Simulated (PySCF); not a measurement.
A series of related molecules.

All values: PBE0/pcSseg-1 (PySCF) at GFN2-xTB geometries, gas phase, one conformer each.

(1) Rank by dipole moment, lowest first.
A. `[CH3:1][O:2][C@@:3]([CH3:4])([CH2:5][C:6]#[N:7])[SiH2:8][NH2:9]` with C1–O2–C3–C4 -52°, O2–C3–C5–C6 175°, O2–C3–Si8–N9 -56°, C3–Si8–N9–H -179° and 46°
B. `[CH3:1][C:2]([CH3:3])([SiH2:4][NH2:5])[SiH2:6][CH2:7][C:8]#[N:9]` with C1–C2–Si4–N5 56°, C2–Si4–N5–H 51° and -172°, C1–C2–Si6–C7 65°, C2–Si6–C7–C8 178°
C. `[CH3:1][C:2]([CH3:3])([CH2:4][C:5]#[N:6])[SiH2:7][PH2:8]` with C1–C2–C4–C5 63°, C1–C2–Si7–P8 -168°, C2–Si7–P8–H 94° and -173°
D. `[CH3:1][C@:2]([CH2:3][C:4]#[N:5])([CH2:6][CH:7]=[O:8])[SiH2:9][NH2:10]` with C1–C2–C3–C4 -64°, C1–C2–C6–C7 -74°, C2–C6–C7–O8 -25°, C1–C2–Si9–N10 162°, C2–Si9–N10–H 156° and -74°
E. `[CH3:1][C:2]([CH3:3])([SiH3:4])[CH2:5][C:6]#[N:7]` with C1–C2–C5–C6 -178°
F. `[CH3:1][C@@:2]([CH:3]=[O:4])([CH2:5][C:6]#[N:7])[SiH2:8][NH2:9]` with C1–C2–C3–O4 -34°, C1–C2–C5–C6 62°, C1–C2–Si8–N9 59°, C2–Si8–N9–H 179° and 33°

(2) Rank by HOMO–LUMO gap, highest first.
A. `C[C@@]([SiH3])(CC#N)[SiH2]N`
B. `CC(C)([SiH2]N)[SiH2]C#N`
C. `C(C#N)[C@@](C=O)([SiH2]N)C`
D. `CC(C)([SiH2]N)SCC#N`
E. `CC(C)([SiH2]N)[SiH2]CC#N`
F. `N[SiH2][C@@](C)(OC)CC#N`

(3) Rank by the highest Hirshfeld charge on any atom, highest value first.
A. `CC(C)([SiH2]N)[SiH2]C#N`
B. `CC(C)([SiH2]N)SCC#N`
C. `C(#N)CC([SiH2]P)(C)C`
D. `CC(CC#N)(CN)C`
E. `C[Si](C)(CC#N)[SiH2]N`
F. `CC(C)([SiH3])CC#N`

## Answers

(1) F (2.47 D), D (2.90 D), C (3.22 D), E (3.95 D), A (4.50 D), B (5.91 D).

(2) F (8.07 eV), A (7.85 eV), E (7.71 eV), B (6.90 eV), D (6.73 eV), C (6.27 eV).

(3) A (+0.374 e), B (+0.348 e), E (+0.337 e), F (+0.307 e), C (+0.277 e), D (+0.116 e).

All values together:

| SMILES | formula | μ (D) | HOMO (eV) | LUMO (eV) | lowest IAO charge (e) | highest IAO charge (e) | lowest Hirshfeld charge (e) | highest Hirshfeld charge (e) |
| --- | --- | --- | --- | --- | --- | --- | --- | --- |
| CC(C)([SiH3])CC#N | C5H11NSi | 3.95 | -8.49 | 0.31 | -0.419 (C) | +0.577 (Si) | -0.226 (N) | +0.307 (Si) |
| CO[C@@](C)(CC#N)[SiH2]N | C5H12N2OSi | 4.50 | -7.47 | 0.60 | -0.843 (N) | +0.900 (Si) | -0.314 (N) | +0.355 (Si) |
| C[C@@]([SiH3])(CC#N)[SiH2]N | C4H12N2Si2 | 4.75 | -7.77 | 0.09 | -0.839 (N) | +0.881 (Si) | -0.310 (N) | +0.363 (Si) |
| C[C@](CC#N)(CC=O)[SiH2]N | C6H12N2OSi | 2.90 | -7.63 | -1.36 | -0.836 (N) | +0.878 (Si) | -0.317 (N) | +0.338 (Si) |
| CC(C)([SiH2]N)[SiH2]C#N | C4H12N2Si2 | 3.04 | -7.40 | -0.50 | -0.843 (N) | +0.882 (Si) | -0.313 (N) | +0.374 (Si) |
| CC(C)([SiH2]N)SCC#N | C5H12N2SSi | 2.80 | -6.95 | -0.21 | -0.838 (N) | +0.876 (Si) | -0.313 (N) | +0.348 (Si) |
| CC(C)(CC#N)[SiH2]P | C5H12NPSi | 3.22 | -7.68 | 0.11 | -0.418 (C) | +0.551 (Si) | -0.224 (N) | +0.277 (Si) |
| CC(C)(CN)CC#N | C6H12N2 | 4.72 | -7.22 | 0.86 | -0.581 (N) | +0.253 (H) | -0.239 (N) | +0.116 (H) |
| C[C@@](CO)(CC#N)[SiH2]N | C5H12N2OSi | 2.42 | -7.69 | 0.20 | -0.834 (N) | +0.855 (Si) | -0.311 (N) | +0.351 (Si) |
| C[C@@](C=O)(CC#N)[SiH2]N | C5H10N2OSi | 2.47 | -7.66 | -1.39 | -0.846 (N) | +0.901 (Si) | -0.310 (N) | +0.372 (Si) |
| C[Si](C)(CC#N)[SiH2]N | C4H12N2Si2 | 3.26 | -7.28 | -0.40 | -0.839 (N) | +0.783 (Si) | -0.321 (N) | +0.337 (Si) |
| CC(C)([SiH2]N)[SiH2]CC#N | C5H14N2Si2 | 5.91 | -7.62 | 0.08 | -0.837 (N) | +0.875 (Si) | -0.311 (N) | +0.356 (Si) |

Conformers: `[CH3:1][C:2]([CH3:3])([SiH3:4])[CH2:5][C:6]#[N:7]` with C1–C2–C5–C6 -178°; `[CH3:1][O:2][C@@:3]([CH3:4])([CH2:5][C:6]#[N:7])[SiH2:8][NH2:9]` with C1–O2–C3–C4 -52°, O2–C3–C5–C6 175°, O2–C3–Si8–N9 -56°, C3–Si8–N9–H -179° and 46°; `[CH3:1][C@@:2]([SiH3:3])([CH2:4][C:5]#[N:6])[SiH2:7][NH2:8]` with C1–C2–C4–C5 -59°, C1–C2–Si7–N8 -62°, C2–Si7–N8–H -169° and 55°; `[CH3:1][C@:2]([CH2:3][C:4]#[N:5])([CH2:6][CH:7]=[O:8])[SiH2:9][NH2:10]` with C1–C2–C3–C4 -64°, C1–C2–C6–C7 -74°, C2–C6–C7–O8 -25°, C1–C2–Si9–N10 162°, C2–Si9–N10–H 156° and -74°; `[CH3:1][C:2]([CH3:3])([SiH2:4][NH2:5])[SiH2:6][C:7]#[N:8]` with C1–C2–Si4–N5 -170°, C2–Si4–N5–H 175° and -46°, C1–C2–Si6–C7 180°; `[CH3:1][C:2]([CH3:3])([SiH2:4][NH2:5])[S:6][CH2:7][C:8]#[N:9]` with C1–C2–Si4–N5 176°, C2–Si4–N5–H -48° and 176°, C1–C2–S6–C7 -68°, C2–S6–C7–C8 -89°; `[CH3:1][C:2]([CH3:3])([CH2:4][C:5]#[N:6])[SiH2:7][PH2:8]` with C1–C2–C4–C5 63°, C1–C2–Si7–P8 -168°, C2–Si7–P8–H 94° and -173°; `[CH3:1][C:2]([CH3:3])([CH2:4][NH2:5])[CH2:6][C:7]#[N:8]` with C1–C2–C4–N5 178°, C2–C4–N5–H 78° and -164°, C1–C2–C6–C7 -54°; `[CH3:1][C@@:2]([CH2:3][OH:4])([CH2:5][C:6]#[N:7])[SiH2:8][NH2:9]` with C1–C2–C3–O4 -66°, C2–C3–O4–H -72°, C1–C2–C5–C6 172°, C1–C2–Si8–N9 -80°, C2–Si8–N9–H -64° and 163°; `[CH3:1][C@@:2]([CH:3]=[O:4])([CH2:5][C:6]#[N:7])[SiH2:8][NH2:9]` with C1–C2–C3–O4 -34°, C1–C2–C5–C6 62°, C1–C2–Si8–N9 59°, C2–Si8–N9–H 179° and 33°; `[CH3:1][Si:2]([CH3:3])([CH2:4][C:5]#[N:6])[SiH2:7][NH2:8]` with C1–Si2–C4–C5 69°, C1–Si2–Si7–N8 -117°, Si2–Si7–N8–H -175° and 47°; `[CH3:1][C:2]([CH3:3])([SiH2:4][NH2:5])[SiH2:6][CH2:7][C:8]#[N:9]` with C1–C2–Si4–N5 56°, C2–Si4–N5–H 51° and -172°, C1–C2–Si6–C7 65°, C2–Si6–C7–C8 178°.

Timing: 12 timed runs behind this (PBE0/pcSseg-1 NMR shielding; inputs of 18 to 23 atoms) took 51 s to 2.1 min of wall time each (median 81 s), on one thread of Arm Neoverse N1. The hosts were shared, so the times are rough.
